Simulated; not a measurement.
Values are calculated unless marked as measured or tabulated.
Valence configurations of the actinium ion Ac+ (all share [Rn]). Code: a radial shooting solver on a logarithmic mesh with Libxc functionals. Model: Dirac Kohn-Sham, PBE, spin-unpolarised, spherical densities, finite nucleus; open shells fill j = l - 1/2 first; Fermi nuclear charge, rms radius 5.6697 fm. Energies are relative to 7s2; eigenvalues in eV.

\begin{tabular}{lrrrrr}
valence & E (eV) & e(5f5/2) & e(6d3/2) & e(7p1/2) & e(7s1/2) \\ \hline
7s2 & 0.000 & - & - & - & -9.253 \\
7s1 7p1 & 3.076 & - & - & -6.651 & -9.744 \\
6d2 & 1.932 & - & -6.835 & - & - \\
6d1 7s1 & 0.865 & - & -7.640 & - & -8.608 \\
5f1 7s1 & 3.444 & -3.845 & - & - & -8.182 \\
5f0.5 6d0.5 7s1 & 2.023 & -4.620 & -7.224 & - & -8.369 \\
6d0.5 7s1.5 & 0.407 & - & -8.062 & - & -8.928 \\
\end{tabular}

NIST lists [Rn] 7s2 as the ground configuration; this level of theory agrees among the configurations tried. The energies are those of spherical spin-averaged densities, not of single terms.

Timing: 7 timed runs behind this needed 0.17 to 0.21 s of wall time each (median 0.18 s), on one thread (processor not recorded).
